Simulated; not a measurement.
The numbers below are computed, except where a source is named.
Zr II, 39 electrons, occupied as [Kr] 4d2 5s1 (the NIST ground configuration). Level of theory: non-relativistic Kohn-Sham, exchange-only PBE, spin-unpolarised, spherical densities, point nucleus; relativity is left out, which matters for an element this heavy (a radial shooting solver on a logarithmic mesh with Libxc functionals).

Local quantities along the radius. ELF = 1/(1 + alpha^2) is the electron localisation function; alpha = (tau - tau_W)/tau_unif compares the Pauli kinetic energy density with that of the uniform gas; 4 pi r^2 rho is in e/bohr.

r (bohr)	ELF	alpha	4 pi r^2 rho
0.001932	1.000	0.01904	1.789
0.002231	1.000	0.01966	2.330
0.002597	1.000	0.02045	3.067
0.003	1.000	0.02136	3.960
0.003464	1.000	0.02245	5.090
0.004001	0.999	0.02380	6.503
0.004621	0.999	0.02544	8.255
0.005336	0.999	0.02749	10.40
0.006163	0.999	0.03008	12.98
0.007117	0.999	0.03336	16.05
0.00822	0.999	0.03761	19.60
0.009569	0.998	0.04357	23.86
0.01105	0.997	0.05120	28.29
0.01276	0.996	0.06169	32.95
0.01474	0.994	0.07646	37.61
0.01702	0.991	0.09784	41.95
0.01966	0.983	0.1297	45.60
0.0227	0.969	0.1785	48.18
0.02622	0.939	0.2552	49.38
0.03028	0.875	0.3772	49.09
0.03525	0.747	0.5817	47.37
0.04071	0.571	0.8664	44.97
0.04702	0.406	1.209	42.76
0.0543	0.315	1.474	41.80
0.06271	0.312	1.485	42.95
0.07242	0.393	1.243	46.51
0.08364	0.535	0.9326	51.80
0.0966	0.672	0.6982	57.20
0.1116	0.753	0.5723	60.57
0.1299	0.768	0.5502	59.98
0.15	0.703	0.6496	55.14
0.1732	0.543	0.9178	47.75
0.2	0.355	1.348	40.85
0.231	0.278	1.610	37.40
0.2668	0.352	1.356	38.47
0.3081	0.538	0.9265	42.32
0.3559	0.701	0.6535	45.32
0.411	0.773	0.5417	44.13
0.4784	0.767	0.5517	37.38
0.5525	0.667	0.7062	27.86
0.6381	0.439	1.131	18.71
0.737	0.223	1.865	12.50
0.8511	0.200	1.998	9.769
0.9829	0.403	1.217	9.263
1.135	0.685	0.6787	9.166
1.311	0.784	0.5242	8.310
1.514	0.749	0.5794	6.606
1.763	0.588	0.8379	4.520
2.036	0.355	1.349	2.878
2.351	0.187	2.084	1.788
2.715	0.131	2.571	1.160
3.135	0.146	2.414	0.7968
3.621	0.203	1.984	0.5476
4.182	0.257	1.700	0.3498
4.83	0.265	1.667	0.1973
5.578	0.213	1.924	0.09463
6.493	0.120	2.709	0.03502
7.499	0.046	4.564	0.01060
8.661	0.011	9.499	0.002408
10	0.002	24.86	0.0003958

On this mesh the ELF has minima near r = 0.063, 0.23, 0.85, 2.7 bohr, which separate the shells, and maxima near 0.13 (0.77), 0.41 (0.77), 1.3 (0.78), 4.8 (0.26).

Self-consistent cycle (total energy in hartree, residual of the potential): 1: -3536.598660, 4e+00; 2: -3537.857604, 2e+00; 3: -3538.252779, 5e-01; 4: -3538.256981, 1e-01; 5: -3538.259086, 2e-02; 6: -3538.259141, 5e-04; 7: -3538.259141, 9e-05; 8: -3538.259141, 5e-06; 9: -3538.259141, 9e-07; 10: -3538.259141, 6e-07; 11: -3538.259141, 5e-07; 12: -3538.259141, 2e-08; 13: -3538.259141, 5e-09.

The calculation behind this took 0.08 s on one thread of Arm Neoverse V2. The host was shared with other jobs, which can slow a run.
